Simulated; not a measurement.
Reactions of C3H8AlBO, SMILES `C=C([BH][AlH2])OC`.

Program: an electronic-structure code. Geometries: PBE0-D4/def2-TZVP. ΔE: electronic, gas phase. CBS: MP2 limit from def2 TZ/QZ plus the TZ coupled-cluster correction, frozen cores. This one scheme is used for every species, atoms too. DFT in def2-TZVPP. No spin–orbit coupling; open shells (•) take unrestricted orbitals. Spin–orbit coupling would lower the free atoms: a little for Al, B, C, O. For Br, Se outer-core shells are correlated without core-valence functions, so the limit isn't a true one: a few kJ/mol of doubt a bond, and 10 to 20 or more in all where bonds break to atoms. Scalar relativity is left out up to krypton. One conformer a species, not always the lowest. Close contacts that the SMILES don't draw, and that count in the energies: Al···F 2.07 Å in `CC(F)[BH][AlH2]`.

```csv
reaction,CCSD(T)/CBS(def2) (kJ/mol)
`C=C([BH][AlH2])OC` + HCl → `[AlH2][BH]Cl` + `C=COC`,-82
`C=C([BH][AlH2])OC` + `O[SiH3]` → `[AlH2][BH]O[SiH3]` + `C=COC`,?
`C=C([BH][AlH2])OC` + H₂ → `[BH2][AlH2]` + `C=COC`,-3
`C=C([BH][AlH2])OC` + H₂S → `C=C(S)OC` + `[BH2][AlH2]`,60
`C=C([BH][AlH2])OC` + `C[SeH]` → `C[Se][BH][AlH2]` + `C=COC`,-102
`C=C([BH][AlH2])OC` + H–F → `F[BH][AlH2]` + `C=COC`,-111
`C=C([BH][AlH2])OC` + CH₃NH₂ → `CN[BH][AlH2]` + `C=COC`,-140
`C=C([BH][AlH2])OC` → Al• + B• + 3 C• + 8 H• + O•,5093
`C=C([BH][AlH2])OC` + `CC(N)F` → `CC(F)[BH][AlH2]` + `C=C(N)OC`,?
`C=C([BH][AlH2])OC` + HBr → `C=C(Br)OC` + `[BH2][AlH2]`,?
```

(1) Fill in the missing values. (An estimate is asked.)

Largest T1 diagnostic: 0.018, for Al•.

Results:

(1) The calculation gave: `C=C([BH][AlH2])OC` + `O[SiH3]` → `[AlH2][BH]O[SiH3]` + `C=COC`: -113.2 kJ/mol; `C=C([BH][AlH2])OC` + `CC(N)F` → `CC(F)[BH][AlH2]` + `C=C(N)OC`: +0.4 kJ/mol; `C=C([BH][AlH2])OC` + HBr → `C=C(Br)OC` + `[BH2][AlH2]`: +77.0 kJ/mol.

Wall-clock times of runs on species here (2 to 14 atoms): PBE0-D4/def2-TZVPP single point (21 runs), 0.05 to 4.7 s each; PBE0-D4/def2-TZVP relaxation (21 runs), 0.15 to 72 s each; CCSD(T)/def2-TZVPP single point (21 runs), 0.1 s to 21 min each; PBE0-D4/def2-TZVP vibrational analysis (17 runs), 0.15 s to 3.6 min each. They ran on 2 to 4 threads of various AMD EPYC, Arm Neoverse and Intel Xeon processors (where recorded). Some hosts were shared, so the times are rough. The program was a development build.
